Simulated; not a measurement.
Polarisabilities and homonuclear dispersion coefficients (atomic units). Method: scalar-relativistic Kohn-Sham, LDA (Slater exchange, Perdew-Wang correlation), spin-polarised, spherical densities, finite nucleus; open shells are filled with parallel spins first (spin-orbit coupling, left out, can overturn this in heavy ions); Fermi nuclear charge, rms radius of each element as measured or else 0.836 A^(1/3) + 0.57 fm; computed with a radial shooting solver on a logarithmic mesh with Libxc functionals. Response by self-consistent Sternheimer equations with the Hartree and adiabatic LDA kernel, the relativistic mass of each level held fixed and spin-orbit coupling left out. For heavy and open-shell atoms this level of theory can miss by tens of per cent. "Uncoupled" leaves out the induced potential. Quadrupole and octupole values are given only where no p, d or f shell is open.

species      configuration  alpha1 (bohr^3)  alpha1, uncoupled  alpha2 (bohr^5)  alpha3 (bohr^7)     C6     C8  recommended alpha1
Pb+               [Hg] 6p1            26.51              43.25                -                -  226.0      -                   -
Rb+                   [Kr]            9.461              14.84            38.43            335.1  57.59   1278                   -
B             [He] 2s2 2p1            23.96              35.66                -                -  117.7      -        20.5 +/- 0.1
Re+      [Xe] 4f14 5d5 6s1            29.07              49.84                -                -  245.0      -                   -
Ra2+                  [Rn]            13.76              23.41            68.04            654.3  123.3   3178                   -
H                      1s1            6.060              5.903            26.85            296.9  9.819  242.6   4.50711 +/- 3e-05

Recommended values: Schwerdtfeger and Nagle, table of static dipole polarisabilities (2023 update), measured or computed.

Time and hardware: 6 timed runs behind this needed 0.1 to 2.3 s of wall time each (median 1.6 s), on one thread (processor not recorded).
